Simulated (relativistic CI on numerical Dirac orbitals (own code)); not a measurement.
A reference radial Dirac CI calculation of Ra84+ gave the lowest total energy -10815.34742 Ha in 14 SCF steps, from this input:

```
atom Ra  Z=88  charge=84  electrons=4
nucleus A=226  rms_radius_fm=5.7211
hamiltonian dirac-coulomb  breit=on  qed=on  c_scale=1
orbitals kli  potential=per-configuration
slater_scale 1
correlation none
mixing on
grid step=0.0125 r_max=2
scf mixing=0.4 start=green max_iterations=150 tolerance=2e-08 node_fill=0.05
configurations
  [He] 2s2
  [He] 2s 2p
end
```

One setting was then changed (and the iteration limit cut to 55), and the output read:

```
SCF 1: [He] 2s2
 iter      energy (Ha)   residual   last orbital (Ha)
      1s not found; potential halved back
error: SCF of 1s2 2s2 stopped: an orbital could not be found
end: not converged
```

(1) Which setting was changed?
A. node fill of the KLI weights
B. Slater scale
C. configuration list
D. speed of light

## Answers

(1) D. The speed of light × 0.4. This setting is bad on purpose; its numbers may not be properties of the ion.
